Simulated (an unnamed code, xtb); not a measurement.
Molecule: CBr₃ (charge 0, doublet). It need not be the lowest isomer of its formula. SMILES: Br[C](Br)Br

Atoms: C1, Br2, Br3, Br4. Bonds: C1-Br2, C1-Br3, C1-Br4.

Optimised bond lengths (Å) and angles (degrees) at several levels: GFN-FF with xtb; GFN1-xTB with xtb; GFN2-xTB with xtb; B3LYP-D3(BJ)/def2-TZVP with the unnamed code.

```
coordinate  GFN-FF  GFN1-xTB  GFN2-xTB  B3LYP-D3(BJ)/def2-TZVP
----------  ------  --------  --------  ----------------------
C1-Br2       1.881     1.873     1.879                     [?]
Br2-C1-Br3   120.0     119.5     116.2                     [?]
```

Problem. What belongs in the gaps?

Solution. 
- C1-Br2, B3LYP-D3(BJ)/def2-TZVP: 1.882
- Br2-C1-Br3, B3LYP-D3(BJ)/def2-TZVP: 117.4
